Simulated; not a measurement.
Consider the ligand exchange at the Si–C bond: `N[SiH2]C(N)[SiH3]` + `B[SiH](O)[SiH3]` → `B[SiH]([SiH3])O[SiH3]` + `NC[SiH2]N`.

Program: an electronic-structure code. Geometries: PBE0-D4/def2-TZVP. ΔE: electronic, gas phase. CCSD(T)/CBS is the MP2 limit (def2-TZVPP, def2-QZVPP) plus CCSD(T) − MP2 in def2-TZVPP, frozen cores. DFT in def2-TZVPP. B3LYP here is the variant with VWN-RPA as its local correlation; programs differ in this. Each species was taken in one conformer, which may not be the lowest.

`N[SiH2]C(N)[SiH3]`:

Cartesian coordinates in Å:
```
N 0.279 0.915 2.489
Si 0.680 -0.104 1.167
C -0.486 -0.006 -0.311
N -0.387 1.371 -0.839
Si -0.216 -1.332 -1.623
H 0.147 1.900 2.321
H -0.359 0.582 3.193
H 0.717 -1.500 1.682
H 2.019 0.290 0.644
H -1.491 -0.142 0.109
H 0.541 1.540 -1.209
H -1.036 1.521 -1.603
H -1.128 -1.074 -2.775
H 1.184 -1.251 -2.130
H -0.463 -2.710 -1.115
```

`B[SiH](O)[SiH3]`:

```xyz
11

B    -1.261   -0.438    1.498
Si   -0.092   -0.795   -0.064
O     1.258   -1.668    0.343
Si    0.478    1.342   -0.899
H    -0.922   -0.613    2.630
H    -2.331    0.061    1.301
H    -0.844   -1.466   -1.170
H     1.889   -1.850   -0.354
H     1.021    2.227    0.167
H     1.521    1.204   -1.955
H    -0.718    1.997   -1.497
```

`B[SiH]([SiH3])O[SiH3]`:

```xyz
14

B    -2.153   -1.350   -0.325
Si   -0.735   -0.167    0.407
Si   -0.544    1.618   -1.128
O     0.720   -0.908    0.621
Si    2.291   -0.639    0.984
H    -1.941   -2.435   -0.780
H    -3.269   -0.922   -0.387
H    -1.167    0.446    1.701
H    -1.821    2.382   -1.159
H    -0.248    1.128   -2.501
H     0.554    2.535   -0.712
H     3.001   -1.940    0.964
H     2.899    0.277   -0.018
H     2.414   -0.024    2.333
```

`NC[SiH2]N`:

```xyz
12

N    -1.008   -0.135    1.313
C     0.206   -0.754    0.777
Si    0.850    0.320   -0.623
N    -0.418    0.410   -1.779
H    -1.446   -0.726    2.008
H    -0.787    0.741    1.770
H    -0.061   -1.721    0.339
H     0.992   -0.949    1.523
H     2.061   -0.265   -1.262
H     1.265    1.633   -0.028
H    -1.347    0.523   -1.400
H    -0.307    0.924   -2.637
```

CCSD(T)/CBS gives -111.5 kJ/mol.

Q: Another level gave -103.2 kJ/mol. Which?
A. PBE0/def2-TZVPP
B. r2SCAN-D4/def2-TZVPP
C. B3LYP/def2-TZVPP
D. MP2/def2-TZVPP

A: A. PBE0 -103.2, MP2/def2-TZVPP -112.6, B3LYP -116.7, r2SCAN-D4 -107.5 kJ/mol.

Largest T1 diagnostic among the species: 0.014.

In def2-TZVPP, CCSD(T) changes the Hartree–Fock value by +29.4 kJ/mol (the triples alone add +4.8 kJ/mol) and MP2 changes it by +28.6 kJ/mol. From PBE to PBE0 (25 % exact exchange), in def2-TZVPP and without D4, ΔE moves by −8.3 kJ/mol.

CCSD(T)/CBS has its own doubt, a few kJ/mol and more with outer-core shells, so smaller differences from it don't rank the levels.

Wall-clock times of runs on species here (11 to 15 atoms): PBE0-D4/def2-TZVPP single point (4 runs), 1.9 to 8.5 s each on 2 to 4 threads, plus one NVIDIA H100 GPU for one of the runs; r2SCAN-D4/def2-TZVPP single point (4 runs), 3.2 to 8.5 s each on 2 to 4 threads, plus one NVIDIA H100 GPU for one of the runs; MP2/def2-QZVPP single point (4 runs), 15 to 38 s each on 2 to 4 threads, plus one NVIDIA H100 GPU for one of the runs; PBE0-D4/def2-TZVP relaxation (4 runs), 22 s to 1.9 min each on 2 to 4 threads, plus one NVIDIA H100 GPU for one of the runs; PBE0-D4/def2-TZVP vibrational analysis, 2.7 min on 2 threads; CCSD(T)/def2-TZVPP single point (4 runs), 20 s to 11 min each on 2 to 4 threads, plus one NVIDIA H100 GPU for one of the runs. They ran on various AMD EPYC, Arm Neoverse and Intel Xeon processors. The hosts and some GPUs were shared, so the times are rough. The program was a development build.
